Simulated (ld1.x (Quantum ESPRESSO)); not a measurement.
## Building the TM potential for polonium (PBE, scalar-relativistic).

The input file (ld1.x (Quantum ESPRESSO) 7.5):

```
&input
   title='Po', zed=84., rel=1, dft='PBE', iswitch=3,
   config='[Xe] 4f14 5d10 6s2 6p4',
   nld=2, rlderiv=2.30, eminld=-3.0, emaxld=5.0, deld=0.02
 /
 &inputp
   pseudotype=2, tm=.true., lloc=1,
   nlcc=.true.,
   file_pseudopw='Po.UPF', file_wfcaegen='ae.wfc', file_wfcncgen='nc.wfc', file_beta='beta', file_chi='chi'
 /
2
6S  1  0   2.00   0.00  1.50  1.50  0.0
6P  2  1   4.00   0.00  2.10  2.10  0.0
 &test
   configts(1)='6s2 6p4'
 /
```

Command:

```bash
ld1.x < Po.in > Po.out
```

Output (shortened: banner, matrices, multipoles, cross overlaps and the repeated all-electron block are left out):

```
Program LD1 v.7.5
     --------------------------- All-electron run ----------------------------

     Po
     scalar relativistic calculation

     atomic number is 84.00
     dft =PBE   lsd =0 sic =0 latt =0  beta=0.20 tr2=1.0E-14
     Exchange-correlation= PBE
                           (   1   4   3   4   0   0   0)
     mesh =1283 r(mesh) =  98.90732 a.u. xmin = -7.00 dx = 0.01250
     1 Ry =  13.60569312 eV, c = 137.03599908

     n l     nl                  e(Ry)          e(Ha)          e(eV)
     1 0     1S 1( 2.00)     -6856.7292     -3428.3646    -93290.5530
     2 0     2S 1( 2.00)     -1237.4944      -618.7472    -16836.9692
     2 1     2P 1( 6.00)     -1055.2331      -527.6166    -14357.1782
     3 0     3S 1( 2.00)      -300.3408      -150.1704     -4086.3442
     3 1     3P 1( 6.00)      -248.4715      -124.2358     -3380.6275
     4 0     4S 1( 2.00)       -69.8521       -34.9261      -950.3868
     4 1     4P 1( 6.00)       -52.8670       -26.4335      -719.2927
     3 2     3D 1(10.00)      -197.2804       -98.6402     -2684.1359
     5 0     5S 1( 2.00)       -12.6350        -6.3175      -171.9081
     5 1     5P 1( 6.00)        -7.8046        -3.9023      -106.1875
     4 2     4D 1(10.00)       -33.7307       -16.8653      -458.9292
     4 3     4F 1(14.00)       -12.7249        -6.3624      -173.1306
     5 2     5D 1(10.00)        -2.4423        -1.2211       -33.2290
     6 0     6S 1( 2.00)        -1.2430        -0.6215       -16.9122
     6 1     6P 1( 4.00)        -0.4132        -0.2066        -5.6218

     final scf error:  3.5E-15 reached in  26 iterations

     Etot =  -44385.439249 Ry,  -22192.719625 Ha, -603894.665552 eV

     Ekin =   50552.861675 Ry,   25276.430837 Ha,  687806.722436 eV
     Encl = -111109.922887 Ry,  -55554.961443 Ha,-1511727.513715 eV
     Eh   =   16977.218309 Ry,    8488.609155 Ha,  230986.822401 eV
     Exc  =    -805.596347 Ry,    -402.798173 Ha,  -10960.696674 eV

     normalization and overlap integrals

     s(1S/1S) =  1.000000  <r> =   0.0155  <r2> =    0.0003  r(max) =   0.0095
     s(2S/2S) =  1.000000  <r> =   0.0654  <r2> =    0.0051  r(max) =   0.0554
     s(2P/2P) =  1.000000  <r> =   0.0597  <r2> =    0.0044  r(max) =   0.0465
     s(3S/3S) =  1.000000  <r> =   0.1687  <r2> =    0.0326  r(max) =   0.1563
     s(3P/3P) =  1.000000  <r> =   0.1711  <r2> =    0.0340  r(max) =   0.1563
     s(4S/4S) =  1.000000  <r> =   0.3700  <r2> =    0.1544  r(max) =   0.3479
     s(4P/4P) =  1.000000  <r> =   0.3954  <r2> =    0.1775  r(max) =   0.3703
     s(3D/3D) =  1.000000  <r> =   0.1551  <r2> =    0.0281  r(max) =   0.1280
     s(5S/5S) =  1.000000  <r> =   0.8092  <r2> =    0.7329  r(max) =   0.7552
     s(5P/5P) =  1.000000  <r> =   0.9208  <r2> =    0.9546  r(max) =   0.8346
     s(4D/4D) =  1.000000  <r> =   0.4143  <r2> =    0.1979  r(max) =   0.3750
     s(4F/4F) =  1.000000  <r> =   0.4290  <r2> =    0.2190  r(max) =   0.3351
     s(5D/5D) =  1.000000  <r> =   1.1747  <r2> =    1.5909  r(max) =   0.9942
     s(6S/6S) =  1.000000  <r> =   2.0552  <r2> =    4.7726  r(max) =   1.7890
     s(6P/6P) =  1.000000  <r> =   2.8232  <r2> =    9.2081  r(max) =   2.2972

     ------------------------ End of All-electron run ------------------------

     --------------------- Generating NC pseudopotential ---------------------

      Generating local pot.: lloc=1, matching radius rcloc =   2.1000

      Computing core charge for nlcc:

       r > 1.64 : true rho core
       r < 1.64 : rho core = a sin(br)/r    a=   6.32  b=   1.64

      Integrated core pseudo-charge :   8.25

      Wfc   6S  rcut= 1.483  Using Troullier-Martins method

     ------------------- End of pseudopotential generation -------------------

     Computing logarithmic derivative in   2.31163
     Computing logarithmic derivative in   2.31163
     Computing the partial wave expansion
     R is outside the sphere for l=    0 j= 0.00
       no projector for channel:   1

     ---------------------- Testing the pseudopotential ----------------------

     Po
     scalar relativistic calculation

     atomic number is 84.00   valence charge is  6.00
     dft =PBE   lsd =0 sic =0 latt =0  beta=0.20 tr2=1.0E-14
     mesh =1283 r(mesh) =  98.90732 xmin = -7.00 dx = 0.01250

     n l     nl             e AE (Ry)        e PS (Ry)    De AE-PS (Ry)
     1 0     6S   1( 2.00)       -1.24302       -1.24302       -0.00001
     2 1     6P   1( 4.00)       -0.41319       -0.41319       -0.00000

     eps = 5.2E-15  iter =  9

     Etot =  -44385.439249 Ry,  -22192.719625 Ha, -603894.665552 eV
     Etotps =   -25.625855 Ry,     -12.812927 Ha,    -348.657513 eV

     Ekin =       4.463686 Ry,       2.231843 Ha,      60.731536 eV
     Encl =     -27.856359 Ry,     -13.928180 Ha,    -379.005074 eV
     Ehrt =      12.672705 Ry,       6.336353 Ha,     172.420940 eV
     Ecxc =     -13.871208 Ry,      -6.935604 Ha,    -188.727393 eV
     (Ecc =      -9.459073 Ry,      -4.729536 Ha,    -128.697240 eV)
     Epseu=      -1.034679 Ry,      -0.517339 Ha,     -14.077521 eV

     ---------------------- End of pseudopotential test ----------------------
```

Generation and configuration tests took about 2.1 s on one core of a shared server CPU.

Transferability test of the new file with ld1.x, input:

```
&input
   title='Po', zed=84., rel=1, dft='PBE', iswitch=2,
   config='[Xe] 4f14 5d10 6s2 6p4'
 /
 &test
   file_pseudo='Po.UPF', nconf=8,
   configts(1)='6s2 6p4',
   configts(2)='6s2 6p3',
   configts(3)='6s2 6p2',
   configts(4)='6s2 6p1',
   configts(5)='6s2 6p3.5',
   configts(6)='6s0 6p6',
   configts(7)='6s1 6p5',
   configts(8)='6s2 6p0'
 /
```

```bash
ld1.x < Po.test.in > Po.test.out
```

Pseudopotential blocks of its output, shortened (energy terms left out):

```
     ---------------------- Testing the pseudopotential ----------------------

     n l     nl             e AE (Ry)        e PS (Ry)    De AE-PS (Ry)
     1 0     6S   1( 2.00)       -1.24302       -1.24302       -0.00001
     2 1     6P   1( 4.00)       -0.41319       -0.41319       -0.00000

     eps = 7.4E-15  iter =  9

     Etot =  -44385.439249 Ry,  -22192.719625 Ha, -603894.665552 eV
     Etotps =   -25.625854 Ry,     -12.812927 Ha,    -348.657511 eV

     ---------------------- End of pseudopotential test ----------------------

          ---------------------- Testing the pseudopotential ----------------------

     n l     nl             e AE (Ry)        e PS (Ry)    De AE-PS (Ry)
     1 0     6S   1( 2.00)       -1.83613       -1.83787        0.00174
     2 1     6P   1( 3.00)       -0.95326       -0.95425        0.00099

     eps = 6.5E-15  iter =  7

     Etot =  -44384.762375 Ry,  -22192.381188 Ha, -603885.456212 eV
     Etotps =   -24.948304 Ry,     -12.474152 Ha,    -339.438969 eV
     dEtot_ae =       0.676874 Ry
     dEtot_ps =       0.677550 Ry,   Delta E=      -0.000676 Ry

     ---------------------- End of pseudopotential test ----------------------

          ---------------------- Testing the pseudopotential ----------------------

     n l     nl             e AE (Ry)        e PS (Ry)    De AE-PS (Ry)
     1 0     6S   1( 2.00)       -2.49657       -2.50325        0.00668  !
     2 1     6P   1( 2.00)       -1.55497       -1.55934        0.00438

     eps = 7.0E-15  iter =  8

     Etot =  -44383.513257 Ry,  -22191.756629 Ha, -603868.461098 eV
     Etotps =   -23.696163 Ry,     -11.848081 Ha,    -322.402715 eV
     dEtot_ae =       1.925992 Ry
     dEtot_ps =       1.929692 Ry,   Delta E=      -0.003700 Ry

     ---------------------- End of pseudopotential test ----------------------

          ---------------------- Testing the pseudopotential ----------------------

     n l     nl             e AE (Ry)        e PS (Ry)    De AE-PS (Ry)
     1 0     6S   1( 2.00)       -3.20711       -3.22355        0.01644  !
     2 1     6P   1( 1.00)       -2.20354       -2.21532        0.01178  !

     eps = 1.4E-16  iter =  7

     Etot =  -44381.638436 Ry,  -22190.819218 Ha, -603842.952859 eV
     Etotps =   -21.812729 Ry,     -10.906364 Ha,    -296.777291 eV
     dEtot_ae =       3.800813 Ry
     dEtot_ps =       3.813126 Ry,   Delta E=      -0.012313 Ry

     ---------------------- End of pseudopotential test ----------------------

          ---------------------- Testing the pseudopotential ----------------------

     n l     nl             e AE (Ry)        e PS (Ry)    De AE-PS (Ry)
     1 0     6S   1( 2.00)       -1.52960       -1.53016        0.00056
     2 1     6P   1( 3.50)       -0.67419       -0.67448        0.00029

     eps = 3.0E-15  iter =  9

     Etot =  -44385.168357 Ry,  -22192.584178 Ha, -603890.979873 eV
     Etotps =   -25.354779 Ry,     -12.677389 Ha,    -344.969336 eV
     dEtot_ae =       0.270892 Ry
     dEtot_ps =       0.271076 Ry,   Delta E=      -0.000183 Ry

     ---------------------- End of pseudopotential test ----------------------

          ---------------------- Testing the pseudopotential ----------------------

     n l     nl             e AE (Ry)        e PS (Ry)    De AE-PS (Ry)
     1 0     6S   1( 0.00)       -1.38156       -1.39352        0.01195  !
     2 1     6P   1( 6.00)       -0.50474       -0.50589        0.00115

     eps = 8.9E-15  iter =  7

     Etot =  -44383.731763 Ry,  -22191.865882 Ha, -603871.434025 eV
     Etotps =   -23.907667 Ry,     -11.953833 Ha,    -325.280377 eV
     dEtot_ae =       1.707486 Ry
     dEtot_ps =       1.718188 Ry,   Delta E=      -0.010702 Ry

     ---------------------- End of pseudopotential test ----------------------

          ---------------------- Testing the pseudopotential ----------------------

     n l     nl             e AE (Ry)        e PS (Ry)    De AE-PS (Ry)
     1 0     6S   1( 1.00)       -1.31456       -1.32011        0.00556  !
     2 1     6P   1( 5.00)       -0.46037       -0.46084        0.00047

     eps = 6.5E-15  iter =  8

     Etot =  -44384.597246 Ry,  -22192.298623 Ha, -603883.209513 eV
     Etotps =   -24.781193 Ry,     -12.390596 Ha,    -337.165306 eV
     dEtot_ae =       0.842003 Ry
     dEtot_ps =       0.844661 Ry,   Delta E=      -0.002658 Ry

     ---------------------- End of pseudopotential test ----------------------

          ---------------------- Testing the pseudopotential ----------------------

     n l     nl             e AE (Ry)        e PS (Ry)    De AE-PS (Ry)
     1 0     6S   1( 2.00)       -3.95809       -3.99070        0.03261  !
     2 1     6P   1( 0.00)       -2.89075       -2.91549        0.02474  !

     eps = 5.9E-18  iter =  7

     Etot =  -44379.095527 Ry,  -22189.547764 Ha, -603808.354819 eV
     Etotps =   -19.250798 Ry,      -9.625399 Ha,    -261.920451 eV
     dEtot_ae =       6.343722 Ry
     dEtot_ps =       6.375056 Ry,   Delta E=      -0.031334 Ry

     ---------------------- End of pseudopotential test ----------------------
```
